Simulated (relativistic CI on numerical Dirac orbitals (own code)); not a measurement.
# Electric-dipole lines of Hs XXXVII

Method of calculation: Dirac-Coulomb-Breit CI, KLI orbitals optimised for each configuration, model QED (radiative potential, 1s self-energy scaled to tabulated hydrogen-like ionisation energies), unscaled Slater integrals (own radial code, finite nucleus).

Configuration list (outside the closed core [Kr] 4d10 4f14): 5s2 5p6 5d4, 5s2 5p6 5d3 5f, 5s2 5p5 5d5, 5s2 5p6 5d3 5g, 5s2 5p6 5d3 6s, 5s2 5p5 5d4 5f, 5s 5p6 5d5, 5s2 5p6 5d2 5f 6s, 5s2 5p6 5d3 6p, 5s2 5p5 5d4 5g, 5s 5p6 5d4 5f, 5s2 5p6 5d2 5f 5g, 5s2 5p6 5d2 6s 6p, 5s2 5p6 5d3 6d, 5s2 5p6 5d3 7s, 5s2 5p6 5d2 6s2, 5s2 5p6 5d 5f 6s2, 5s2 5p6 5d 5g 6s2, 5s2 5p5 5d2 5f 6s2, 5p6 5d6, 5p5 5d7, 5p5 5d6 5f. Double excitations out of closed p, d and f shells are left out; levels of such configurations are missing from the list, as are those of other unlisted configurations, and high levels can miss mixing partners. These lack a partner that the ground configuration has and come out too high: 5s2 5p5 5d4 5g.

```csv
λ vac (nm),Lower,Upper,A (s⁻¹),gf,Branching (%)
4.9181,5s2 5p6 5d4 3F_4 [3],5s2 5p6 5d3 5f 3G°_4 [223],9.66e+11,3.15e+00,17.8
4.9245,5s2 5p6 5d4 3G_4 [14],5s2 5p6 5d3 5f 1H°_5 [348],1.46e+12,5.85e+00,31.9
4.9321,5s2 5p6 5d4 5D_1 [2],5s2 5p6 5d3 5f 3P°_1 [200],2.24e+12,2.45e+00,58.7
4.9444,5s2 5p6 5d4 5D_2 [4],5s2 5p6 5d3 5f 5F°_3 [221],2.22e+12,5.69e+00,53.3
4.9544,5s2 5p6 5d4 3F_4 [3],5s2 5p6 5d3 5f 1H°_5 [216],5.29e+12,2.14e+01,99.0
4.9558,5s2 5p6 5d4 3F_3 [5],5s2 5p6 5d3 5f 3G°_4 [223],4.29e+12,1.42e+01,79.4
4.9620,5s2 5p6 5d4 3F_3 [5],5s2 5p6 5d3 5f 5F°_3 [221],1.69e+12,4.38e+00,40.7
4.9670,5s2 5p6 5d4 3P_0 [1],5s2 5p6 5d3 5f 3D°_1 [98],5.44e+12,6.03e+00,99.9
4.9672,5s2 5p6 5d4 3F_4 [3],5s2 5p6 5d3 5f 3H°_5 [213],8.98e+11,3.65e+00,94.3
4.9752,5s2 5p6 5d4 5D_1 [2],5s2 5p6 5d3 5f 5D°_0 [194],6.02e+12,2.23e+00,99.8
4.9765,5s2 5p6 5d4 5D_2 [4],5s2 5p6 5d3 5f 3F°_2 [214],3.21e+12,5.96e+00,59.9
4.9771,5s2 5p6 5d4 3H_5 [10],5s2 5p6 5d3 5f 3I°_6 [318],4.56e+12,2.20e+01,73.3
4.9786,5s2 5p6 5d4 3F_3 [13],5s2 5p6 5d3 5f 3F°_4 [334],2.34e+12,7.83e+00,57.8
4.9793,5s2 5p6 5d4 1I_6 [11],5s2 5p6 5d3 5f 1K°_7 [325],6.18e+12,3.45e+01,99.9
4.9815,5s2 5p6 5d4 5D_2 [6],5s2 5p6 5d3 5f 3D°_2 [304],1.88e+12,3.49e+00,39.5
4.9830,5s2 5p6 5d4 3H_4 [8],5s2 5p6 5d3 5f 3G°_4 [307],2.39e+12,7.99e+00,48.1
4.9846,5s2 5p6 5d4 3H_4 [8],5s2 5p6 5d3 5f 3G°_5 [306],1.33e+12,5.47e+00,42.4
4.9995,5s2 5p6 5d4 1I_6 [11],5s2 5p6 5d3 5f 3I°_6 [318],1.58e+12,7.68e+00,25.3
5.0056,5s2 5p6 5d4 3F_3 [13],5s2 5p6 5d3 5f 3H°_4 [326],1.71e+12,5.77e+00,60.5
5.0129,5s2 5p6 5d4 3G_4 [14],5s2 5p6 5d3 5f 3H°_5 [327],2.77e+12,1.15e+01,80.2
5.0137,5s2 5p6 5d4 5D_2 [6],5s2 5p6 5d3 5f 5P°_1 [300],4.44e+12,5.02e+00,83.0
5.0152,5s2 5p6 5d4 5D_2 [4],5s2 5p6 5d3 5f 3D°_1 [202],3.79e+12,4.28e+00,85.7
5.0182,5s2 5p6 5d4 3H_4 [8],5s2 5p6 5d3 5f 5F°_5 [302],8.85e+11,3.68e+00,24.2
5.0294,5s2 5p6 5d4 3F_4 [3],5s2 5p6 5d3 5f 3F°_4 [197],4.45e+12,1.52e+01,85.8
5.0336,5s2 5p6 5d4 3G_4 [14],5s2 5p6 5d3 5f 3G°_5 [320],1.85e+12,7.72e+00,57.8
5.0463,5s2 5p6 5d4 3F_4 [17],5s2 5p6 5d3 5f 1H°_5 [348],1.61e+12,6.77e+00,35.1
5.0538,5s2 5p6 5d4 3H_5 [10],5s2 5p6 5d3 5f 5F°_5 [302],1.31e+12,5.50e+00,35.7
5.0694,5s2 5p6 5d4 1D_2 [18],5s2 5p6 5d3 5f 3G°_3 [354],2.13e+12,5.74e+00,47.2
5.1109,5s2 5p6 5d4 3F_4 [17],5s2 5p6 5d3 5f 3G°_5 [335],2.09e+12,9.01e+00,46.9
5.1144,5s2 5p6 5d4 3H_6 [24],5s2 5p6 5d3 5f 3I°_7 [379],4.92e+12,2.89e+01,99.9
5.1146,5s2 5p6 5d4 5D_4 [20],5s2 5p6 5d3 5f 3G°_5 [375],2.03e+12,8.77e+00,42.6
5.1196,5s2 5p6 5d4 5D_4 [20],5s2 5p6 5d3 5f 3G°_4 [373],2.60e+12,9.21e+00,54.1
5.1206,5s2 5p6 5d4 3F_2 [25],5s2 5p6 5d3 5f 3G°_3 [383],3.09e+12,8.50e+00,64.1
5.1242,5s2 5p6 5d4 3G_5 [23],5s2 5p6 5d3 5f 3H°_6 [378],3.34e+12,1.71e+01,70.9
5.1417,5s2 5p6 5d4 1G_4 [30],5s2 5p6 5d3 5f 1H°_5 [392],4.63e+12,2.02e+01,97.4
5.1438,5s2 5p6 5d4 3F_3 [29],5s2 5p6 5d3 5f 3G°_4 [391],3.32e+12,1.19e+01,76.7
5.1456,5s2 5p6 5d4 3D_3 [26],5s2 5p6 5d3 5f 1G°_4 [382],3.67e+12,1.31e+01,75.4
5.1682,5s2 5p6 5d4 3G_5 [23],5s2 5p6 5d3 5f 3G°_5 [375],2.42e+12,1.07e+01,50.8
5.2400,5s2 5p6 5d4 3H_4 [8],5s2 5p6 5d3 5f 3G°_5 [270],9.03e+11,4.09e+00,39.9
5.2504,5s2 5p6 5d4 5D_2 [6],5s2 5p6 5d3 5f 3D°_3 [263],1.25e+12,3.62e+00,46.0
5.2672,5s2 5p6 5d4 1I_6 [11],5s2 5p6 5d3 5f 3H°_6 [279],2.17e+12,1.17e+01,76.7
5.2899,5s2 5p6 5d4 3G_4 [14],5s2 5p6 5d3 5f 1G°_4 [282],1.44e+12,5.44e+00,53.4
5.6434,5s2 5p6 5d4 3F_4 [32],5s2 5p6 5d3 5f 3F°_4 [400],2.60e+12,1.12e+01,80.4
5.7169,5s2 5p6 5d4 3H_6 [24],5s2 5p6 5d3 5f 3H°_6 [323],1.60e+12,1.02e+01,60.3
5.8577,5s2 5p6 5d4 1I_6 [11],5s2 5p6 5d3 5f 3G°_5 [186],7.87e+11,4.45e+00,42.1
```

Terms are leading LS components. Brackets give the number of a level in order of energy, since labels repeat. The list gives strong lines, with weight on those to low levels, without lines whose two gauges differ by over a factor of 2.5, among the lowest 400 of 10155 levels, so that lines to higher ones, which can be the strongest, are missing. Levels whose partners in the same complex of configurations lie outside the list can be far off, and so can their lines. Rates are taken at the computed energies, electric ones in the length gauge.

At this charge energies of transitions that change n are usually good to better than 1 %, and those within a shell (Δn = 0) to a few per cent. Terms inside the open d or f shell come out 10 to 20 % too wide with unscaled integrals.

LS names give the leading component of a level, which can be under half, so a name can repeat, a term be missing and a line seem to break the LS rules.

The calculation behind this took 14 s (wall time) on one thread of AMD EPYC 7B13 (Zen 3). The host was shared, so the time is rough.
